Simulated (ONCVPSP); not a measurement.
**berkelium (Bk), ONCV: configuration errors across variants**

```json
{
 "Element": "Bk",
 "Generator": "ONCVPSP 4.0.1",
 "Type": "optimised norm-conserving Vanderbilt (ONCV)",
 "Functional": "PBE",
 "Relativity": "scalar-relativistic",
 "Frozen core": "[Xe] 4f14 5d10",
 "Valence charge": "19",
 "Reference configuration": "5f9 6s2 6p6 7s1 7p1",
 "Partial waves": "6s+7s: rc 2.55 bohr, ncon 3, nbas 7, qcut 4.9 1/bohr, 3 projectors, debl 2.6 Ha; 6p+7p: rc 2.80 bohr, ncon 4, nbas 7, qcut 6.3 1/bohr, 2 projectors; d scattering state at 0.06 Ha: rc 2.15 bohr, ncon 3, nbas 8, qcut 4 1/bohr, 1 projector; 5f: rc 1.45 bohr, ncon 4, nbas 9, qcut 13.1 1/bohr, 2 projectors, debl 2.5 Ha",
 "Local potential": "polynomial inside 1.40 bohr (lpopt 5, dvloc0 0 Ha)",
 "Core correction": "Teter function, fcfact 5.75, rcfact 1.4"
}
```

In the d channel the program set the typed energies aside and used 0.050 Ha.

All-electron excitation energies from the reference (eV): (1) 5f9 6s2 6p6 7s2 7p0 -3.191; (2) 5f9 6s2 6p6 7s1 7p0 3.334; (3) 5f9 6s2 6p6 7s0 7p0 15.513; (4) 5f9 6s2 6p6 6d1 7s0 7p0 6.103.

Errors AE − PS in meV (a dash: test not solved or not reliable):

| change | (1) | (2) | (3) | (4) | bound ghosts | GHOST(+) flags above zero |
| --- | --- | --- | --- | --- | --- | --- |
| base | +2.4 | -2.4 | -10 | -10 | none | s, p |
| core correction Teter function, fcfact 5.75, rcfact 0.96 | +2.6 | -2.4 | -9.5 | -9.7 | none | s, p |
| core correction Teter function, fcfact 5.75, rcfact 1.04 | +2.6 | -2.4 | -9.6 | -9.7 | none | s, p |
| core correction Teter function, fcfact 5.75, rcfact 1.24 | +2.6 | -2.4 | -9.7 | -9.8 | none | s, p |
| core correction Teter function, fcfact 5.75, rcfact 1.34 | +2.5 | -2.4 | -9.8 | -10.0 | none | s, p |
| core correction Teter function, fcfact 5.75, rcfact 1.54 | +2.0 | -2.5 | -11 | -12 | none | s, p |
| core correction Teter function, fcfact 5.75, rcfact 1.66 | +0.8 | -2.6 | -14 | -14 | none | s, p |
| core correction Teter function, fcfact 5.75, rcfact 1.78 | -2.0 | -2.8 | -23 | -18 | none | s, p |
| core correction Teter function, fcfact 5.75, rcfact 1.9 | -7.4 | -3.1 | -41 | -21 | none | s, p |
| core correction Teter function, fcfact 5.75, rcfact 2.06 | -18 | -3.9 | -83 | -28 | none | s, p |

Q: Give the same row for: core correction Teter function, fcfact 5.75, rcfact 1.46.

A: +2.3, -2.4, -10, -11; bound ghosts: none; GHOST(+) flags above zero: s, p.

Timing: 11 timed runs behind this took 5.9 to 7.2 s of wall time each (median 6.4 s), on one thread (processor not recorded).
